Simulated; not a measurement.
Basis-set series for C₂H₅FGa₂, SMILES `C=[C]([GaH2])[GaH][F]`. Total charge 0; spin multiplicity 1. The structure was optimised at the PBE0-D4/def2-TZVP level. It is one conformer, not always the lowest.

```xyz
10

C    -1.242   -0.685    0.273
C    -0.110   -0.013    0.008
Ga   -0.277    1.831   -0.627
Ga    1.545   -0.990    0.300
F     1.251   -2.637    0.879
H    -2.229   -0.235    0.145
H    -1.248   -1.716    0.630
H     0.992    2.693   -0.961
H    -1.735    2.399   -0.783
H     3.054   -0.646    0.137
```

```json
{"functional": "PBE0-D4", "basis": "def2-SVP", "functions": "131", "energy (Eh)": "-4027.43873", "HOMO (eV)": "-7.52", "LUMO (eV)": "-2.17"}
{"functional": "PBE0-D4", "basis": "def2-TZVPP", "functions": "259", "energy (Eh)": "-4028.14370", "HOMO (eV)": "-7.54", "LUMO (eV)": "-2.25"}
{"functional": "ωB97M-V", "basis": "def2-SVP", "functions": "131", "energy (Eh)": "-4027.85478", "HOMO (eV)": "-9.60", "LUMO (eV)": "-0.30"}
{"functional": "ωB97M-V", "basis": "def2-TZVPP", "functions": "259", "energy (Eh)": "-4028.56504", "HOMO (eV)": "-9.65", "LUMO (eV)": "-0.43"}
```

(1) Give the rows for def2-QZVPP. (An estimate is asked.)

Results:

(1) Computed: 
```
functional       basis  functions  energy (Eh)  HOMO (eV)  LUMO (eV)
   PBE0-D4  def2-QZVPP        499  -4028.24136      -7.55      -2.27
   ωB97M-V  def2-QZVPP        499  -4028.65943      -9.67      -0.53
```

Scalar relativity is left out up to krypton.

Wall-clock times of runs on this molecule (10 atoms): PBE0-D4/def2-SVP single point, 2.9 s on 2 threads; wB97M-V/def2-QZVPP single point, 7 s on one NVIDIA H100 GPU, with 2 threads; B97M-V/def2-TZVPP single point, 16 s on 2 threads; PBE0-D4/def2-TZVP vibrational analysis, 59 s on one NVIDIA H100 GPU, with 2 threads. The processor was AMD EPYC 7R13. The hosts and some GPUs were shared, so the times are rough. The program was a development build.
